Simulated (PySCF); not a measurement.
Computed shifts of a molecule C3H6N2Si, PBE/pcSseg-1 in PySCF, GIAO, gas phase, atoms alike by connectivity averaged where their shifts nearly agree, in ppm (number of nuclei): ¹³C: 174.5 (2), 84.1 (1). ¹⁵N: 478.8 (2). ²⁹Si: -140.3 (1). ¹H: 9.72 (2), 7.02 (2), 4.11 (2). References: ¹³C against TMS (σ = 182.0 ppm); ¹⁵N against NH3 (σ = 267.0 ppm); ²⁹Si against TMS (σ = 335.4 ppm); ¹H against TMS (σ = 31.49 ppm), references at their B3LYP-D3(BJ)/def2-TZVP geometries, non-relativistic. The structure is a stationary point at B3LYP-D3(BJ)/def2-SVP. Other conformers were not sampled.

Q: Which structure fits?
A) CC1=N[SiH2]N=C1
B) C[SiH2]/N=C/C#N
C) C1=NCN=C[SiH2]1
D) N#CC/C=N/[SiH3]

A: C, C1=NCN=C[SiH2]1
